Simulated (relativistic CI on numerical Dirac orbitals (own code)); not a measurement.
**Electric-dipole transitions in Lv⁴⁹⁺**

Method of calculation: Dirac-Coulomb-Breit CI, orbitals from a KLI potential per configuration, model QED, unscaled Slater integrals (own radial code, finite nucleus).

CI space (outside the closed core [Kr] 4d10): 4f14.5s2.5p5, 4f14.5s2.5p4.5d, 4f14.5s.5p6, 4f14.5s2.5p4.5f, 4f14.5s.5p5.5d, 4f14.5s2.5p4.5g, 4f14.5s.5p5.5f, 4f14.5s2.5p3.5d.5f, 4f14.5s2.5p4.6s, 4f14.5s.5p5.5g, 4f13.5s2.5p6, 4f14.5s.5p4.5d2. Double excitations out of closed p, d and f shells are left out; levels of such configurations are missing from the list, as are those of other unlisted configurations, and high levels can miss mixing partners.

```csv
λ vac (Å),Lower,Upper,A (s⁻¹),E lower (Ry),E upper (Ry)
21.100,4f14.5s2.5p5 2P°_3/2 [1],4f14.5s2.5p4.6s 2P_3/2 [41],1.24e+13,0.0000,43.1881
23.377,4f14.5s2.5p5 2P°_3/2 [1],4f14.5s2.5p4.5d 2P_3/2 [33],1.18e+13,0.0000,38.9817
23.400,4f14.5s2.5p5 2P°_3/2 [1],4f14.5s2.5p4.5d 2P_1/2 [32],1.73e+13,0.0000,38.9435
23.406,4f14.5s2.5p5 2P°_3/2 [1],4f14.5s2.5p4.5d 2D_5/2 [31],1.27e+13,0.0000,38.9323
25.772,4f14.5s2.5p4.5d 4D_5/2 [3],4f14.5s.5p5.5d 2D°_3/2 [67],5.68e+12,13.1410,48.5003
25.787,4f14.5s2.5p4.5d 4F_9/2 [8],4f14.5s.5p5.5d 2F°_7/2 [110],6.42e+12,16.9374,52.2755
25.875,4f14.5s2.5p4.5d 2F_7/2 [5],4f14.5s.5p5.5d 2F°_5/2 [66],7.90e+12,13.2431,48.4614
26.244,4f14.5s2.5p4.5d 2D_5/2 [10],4f14.5s.5p5.5d 2D°_5/2 [114],7.03e+12,17.8706,52.5939
26.438,4f14.5s2.5p4.5d 2F_7/2 [7],4f14.5s.5p5.5d 2D°_5/2 [87],4.62e+12,16.8640,51.3323
26.539,4f14.5s2.5p4.5d 4D_5/2 [3],4f14.5s.5p5.5d 4D°_5/2 [55],3.91e+12,13.1410,47.4778
26.578,4f14.5s2.5p4.5d 2F_7/2 [5],4f14.5s.5p5.5d 4F°_7/2 [56],4.61e+12,13.2431,47.5299
26.851,4f14.5s2.5p4.5d 4F_9/2 [8],4f14.5s.5p5.5d 4F°_9/2 [83],4.27e+12,16.9374,50.8755
43.167,4f14.5s2.5p4.5d 4D_3/2 [2],4f14.5s2.5p4.5f 2F°_5/2 [14],1.07e+12,12.8938,34.0042
43.172,4f14.5s2.5p4.5d 2F_7/2 [5],4f14.5s2.5p4.5f 2G°_9/2 [19],2.00e+12,13.2431,34.3511
43.186,4f14.5s2.5p4.5d 4D_5/2 [3],4f14.5s2.5p4.5f 4F°_7/2 [17],1.42e+12,13.1410,34.2420
43.232,4f14.5s2.5p4.5d 2D_3/2 [6],4f14.5s2.5p4.5f 2F°_5/2 [20],1.71e+12,13.9027,34.9810
47.408,4f14.5s2.5p4.5f 2G°_9/2 [19],4f14.5s2.5p3.5d.5f 4G_11/2 [132],3.01e+12,34.3511,53.5731
47.765,4f14.5s2.5p4.5f 2F°_7/2 [24],4f14.5s2.5p3.5d.5f 2G_9/2 [144],2.38e+12,35.8731,54.9513
48.216,4f14.5s2.5p4.5f 4F°_7/2 [17],4f14.5s2.5p3.5d.5f 4G_9/2 [125],2.45e+12,34.2420,53.1416
48.276,4f14.5s2.5p4.5f 2G°_9/2 [21],4f14.5s2.5p3.5d.5f 2H_11/2 [138],1.23e+12,35.2142,54.0902
48.609,4f14.5s2.5p4.5f 4G°_11/2 [22],4f14.5s2.5p3.5d.5f 4H_13/2 [136],2.60e+12,35.2870,54.0341
48.639,4f14.5s2.5p5 2P°_1/2 [13],4f14.5s2.5p4.5d 2D_3/2 [42],2.98e+12,24.7194,43.4548
48.921,4f14.5s2.5p5 2P°_3/2 [1],4f14.5s2.5p4.5d 2D_5/2 [12],2.72e+12,0.0000,18.6273
48.939,4f14.5s2.5p4.5f 2F°_5/2 [14],4f14.5s2.5p3.5d.5f 4F_7/2 [116],1.68e+12,34.0042,52.6246
49.660,4f14.5s2.5p4.5d 2F_7/2 [7],4f14.5s2.5p4.5f 2G°_9/2 [21],1.27e+12,16.8640,35.2142
49.661,4f14.5s2.5p4.5d 4F_9/2 [8],4f14.5s2.5p4.5f 4G°_11/2 [22],1.48e+12,16.9374,35.2870
49.736,4f14.5s2.5p4.5d 2D_5/2 [10],4f14.5s2.5p4.5f 2F°_7/2 [26],1.14e+12,17.8706,36.1927
49.737,4f14.5s2.5p5 2P°_3/2 [1],4f14.5s2.5p4.5d 2P_3/2 [11],1.90e+12,0.0000,18.3219
50.677,4f14.5s2.5p4.5f 2F°_7/2 [26],4f14.5s2.5p3.5d.5f 2G_9/2 [139],1.85e+12,36.1927,54.1746
51.329,4f14.5s2.5p4.5f 2G°_9/2 [21],4f14.5s2.5p3.5d.5f 2H_11/2 [121],1.29e+12,35.2142,52.9677
```

Terms are leading LS components. Brackets give the number of a level in order of energy, since labels repeat. The list gives strong lines, with weight on those to low levels, without lines whose two gauges differ by over a factor of 2.5, among the lowest 200 of 746 levels, so that lines to higher ones, which can be the strongest, are missing. Levels whose partners in the same complex of configurations lie outside the list can be far off, and so can their lines. Rates are taken at the computed energies, electric ones in the length gauge.

At this charge energies of transitions that change n are usually good to better than 1 %, and those within a shell (Δn = 0) to a few per cent.

(1) From the table, what is the radiative lifetime of 4f14.5s2.5p4.6s 2P_3/2?

Results:

(1) The listed rates from this level add up to about 1.24e+13 s⁻¹, 100 % of its decay; with all channels τ = 8.05e-14 s.

LS names give the leading component of a level, which can be under half, so a name can repeat, a term be missing and a line seem to break the LS rules.

Cost: the run behind this took 0.77 s on one thread of Intel Xeon 6975P-C (Granite Rapids). The host was shared with other jobs.
